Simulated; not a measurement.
Tl32+, 49 electrons, occupied as [Kr] 4d10 4f3.

All-electron calculation, scalar-relativistic Kohn-Sham, BP86, spin-unpolarised, spherical densities, point nucleus. Program: a radial shooting solver on a logarithmic mesh with Libxc functionals.

Energy parts (eV):
total: -536597.92
kinetic: 606436.84
electron-nucleus: -1278746.42
Hartree: 144766.38
exchange-correlation: -9054.71

Orbitals (lengths in bohr, moments of r in powers of bohr; <r^-3> diverges for s and p1/2):
orbital	occ.	eigenvalue (eV)	<r>	<r^-3>	<r^4>
1s	2	-86827.11	0.01631	-	3.750e-07
2s	2	-16430.87	0.06874	-	0.00005446
2p	6	-14294.24	0.06236	28150	0.00004491
3s	2	-4818.191	0.1769	-	0.001922
3p	6	-4202.428	0.1784	6559	0.002121
3d	10	-3569.027	0.1616	800.9	0.001615
4s	2	-1894.923	0.3731	-	0.03447
4p	6	-1679.911	0.3908	1861	0.04255
4d	10	-1435.658	0.3965	214.8	0.04798
4f	3	-1180.713	0.3777	50.08	0.04305

The highest occupied level is 4f at -1180.7 eV. For comparison, the ionisation energy in NIST's Atomic Spectra Database is 1230 eV (theoretical). In exact Kohn-Sham theory the highest level is minus the ionisation energy, but local and semilocal functionals leave it too shallow, through self-interaction and a potential that decays too fast; potentials with the right tail come closer. Summed over all electrons, <r^2> = 4.276 bohr^2, which gives a Langevin (diamagnetic) susceptibility term of -3.39 x 10^-6 cm^3/mol. The density falls to 0.001 e/bohr^3 at r = 1.14 bohr.

Beside tabulated values, note that spin-unpolarised runs miss the spin-polarisation part of the exchange energy of open shells, and scalar-relativistic runs lack spin-orbit coupling.

The calculation behind this took 0.17 s of wall time on one thread of Arm Neoverse N1. The host was shared with other jobs, which can slow a run.
